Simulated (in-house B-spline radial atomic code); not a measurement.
Values are calculated unless marked as measured or tabulated.
## How constants from the nuclear region change with Z: one electron outside 1s2

All numbers come from an all-electron radial atomic-structure program (B-spline basis): the lowest s state of one electron outside a closed core, no-pair Dirac-Coulomb Hamiltonian, Fermi nucleus, sums over the whole spectrum; no double core polarisation, structure radiation, Breit or QED. The EDM enhancement is the atom's dipole moment over that of its electron, from the effective operator 2ic γ0γ5 p² (published values, as recalled: Rb 26, Cs 124, Fr about 900). A positive field shift raises the level for a larger nucleus, and a dash marks a value not given. The last two columns are at the level of RPA with Brueckner orbitals; nuclear radii are tabulated or, for the heaviest elements, from a formula. The s state needn't be the ground state of the ion.

| species | state | EDM enhancement, DHF | with RPA and Brueckner orbitals | size of the parity-violating E1 to the next s (1e-11 e bohr per Q_W) | field shift (GHz per fm² of <r²>) |
| --- | --- | --- | --- | --- | --- |
| Li | 2s1/2 | 0.00292 | 0.00425 | 6.36e-06 | 0.0022 |
| Cl¹⁴⁺ | 2s1/2 | 1.59 | 1.67 | 0.000353 | 14.6 |
| Sc¹⁸⁺ | 2s1/2 | 3.11 | 3.22 | 0.000574 | 37.6 |
| Ti¹⁹⁺ | 2s1/2 | ? | ? | ? | ? |
| V²⁰⁺ | 2s1/2 | ? | ? | ? | ? |
| Xe⁵¹⁺ | 2s1/2 | 62.1 | 62.9 | 0.0077 | 4100 |
| Lu⁶⁸⁺ | 2s1/2 | 157 | 159 | 0.0225 | 23500 |
| Rn⁸³⁺ | 2s1/2 | 328 | 331 | 0.06 | 103000 |
| Am⁹²⁺ | 2s1/2 | 519 | 524 | 0.115 | - |
| Cf⁹⁵⁺ | 2s1/2 | 613 | 618 | 0.147 | 338000 |
| Fm⁹⁷⁺ | 2s1/2 | 691 | 697 | 0.174 | 412000 |

Problem. What are the values for V²⁰⁺?

Solution. EDM enhancement, DHF: 4.14; with RPA and Brueckner orbitals: 4.28; size of the parity-violating E1 to the next s (1e-11 e bohr per Q_W): 0.000712; field shift (GHz per fm² of <r²>): 56.8.

Problem. What are the values for Ti¹⁹⁺?

Solution. EDM enhancement, DHF: 3.6; with RPA and Brueckner orbitals: 3.73; size of the parity-violating E1 to the next s (1e-11 e bohr per Q_W): 0.00064; field shift (GHz per fm² of <r²>): 46.4.

Problem. What power of Z do the end points imply?

Solution. EDM enhancement Z^3.4, parity-violating amplitude per unit weak charge Z^2.9, field shift Z^5.4, between Z = 3 and 100. Relativistic enhancement of the density near the nucleus steepens these powers at high Z; along an isoelectronic series the charge raises the density at the nucleus but also widens the gaps and shrinks the dipoles, which holds the parity-violating amplitude back.

Time and hardware: 11 timed runs behind this needed 1.2 to 2.7 s of wall time each (median 1.5 s), on one thread of various Arm Neoverse and Intel Xeon processors. The hosts were shared, so the times are rough.
